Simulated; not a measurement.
Program: an electronic-structure code. Geometries: PBE0-D4/def2-TZVP. ΔE: electronic, gas phase. CBS: MP2 limit from def2 TZ/QZ plus the TZ coupled-cluster correction, frozen cores. This one scheme is used for every species. For As outer-core shells are correlated without core-valence functions, which leaves a few kJ/mol of doubt a bond. Scalar relativity is left out up to krypton.

`CN([SiH3])[AsH2]` + `BF` → `FB[AsH2]` + `CN[SiH3]`  (formal exchange of groups at the As–N bond)

```csv
species,CCSD/CBS(def2) energy (Eh)
`CN([SiH3])[AsH2]`,-2621.61431
`BF`,-125.81043
`FB[AsH2]`,-2361.41221
`CN[SiH3]`,-386.02984
```

Task: Work out ΔE.

Result: ΔE = (-2361.41221) + (-386.02984) − (-2621.61431) − (-125.81043) = -0.01731 Eh = -45.4 kJ/mol. CCSD(T)/CBS gives -43.7 kJ/mol.

Largest T1 diagnostic among the species: 0.013.

In def2-TZVPP, CCSD(T) changes the Hartree–Fock value by +3.3 kJ/mol (the triples alone add +1.7 kJ/mol) and MP2 changes it by +7.6 kJ/mol. The D4 term adds +11.2 kJ/mol with B3LYP and +6.1 kJ/mol with PBE0; it sums over pairs of atoms, weighted by their polarisabilities, and B3LYP, whose exchange is more repulsive, gets the larger term.

B3LYP here is the variant with VWN-RPA as its local correlation; programs differ in this.

Wall times of runs on species here (4 to 12 atoms): PBE0-D4/def2-TZVPP single point (4 runs), 0.3 to 5.5 s each on 2 to 4 threads; PBE0-D4/def2-TZVP vibrational analysis (3 runs), 2.1 s to 2.8 min each on 2 threads. The processor was Arm Neoverse V2 (where recorded). Some hosts were shared, and the program was a development build.
